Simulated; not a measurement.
CH3Cl2In (`Cl[CH](Cl)[InH2]`). Charge 0, multiplicity 1. In takes the def2 core potential.

Cartesian coordinates in Å:
```
Cl 2.285 -0.354 -0.235
C 0.593 -0.713 0.122
Cl -0.172 -1.650 -1.218
In -0.774 0.996 0.141
H 0.584 -1.380 0.980
H -0.391 2.229 -0.981
H -2.125 0.873 1.191
```

Question: List the harmonic frequencies (cm⁻¹, unscaled) at PBE0-D4/def2-TZVP. (Estimate.)

Answer: Computed: 65, 134, 143, 269, 349, 494, 529, 579, 668, 766, 1086, 1228, 1839, 1864, 3154.

Question: Is this a minimum?

Answer: Yes, all 15 modes are real.

Question: Give the ideal-gas thermochemistry at 298.15 K and 1 bar (rigid rotor, harmonic oscillator; point group C1, symmetry number 1).

Answer: Zero-point energy 78.8 kJ/mol; H(298) − E = 98.7 kJ/mol; entropy 359.0 J/(mol·K), of which translation 175.0, rotation 120.5, vibration 63.5; G(298) − E = -8.4 kJ/mol. Modes under 100 cm⁻¹ are hindered rotations or soft bends, so the harmonic entropy is rough.

Wall times of runs on this molecule (7 atoms): PBE0-D4/def2-TZVP relaxation, 75 s; PBE0-D4/def2-TZVP vibrational analysis, 2.9 min. They ran on 2 threads of Arm Neoverse V1. The hosts were shared, and the program was a development build.
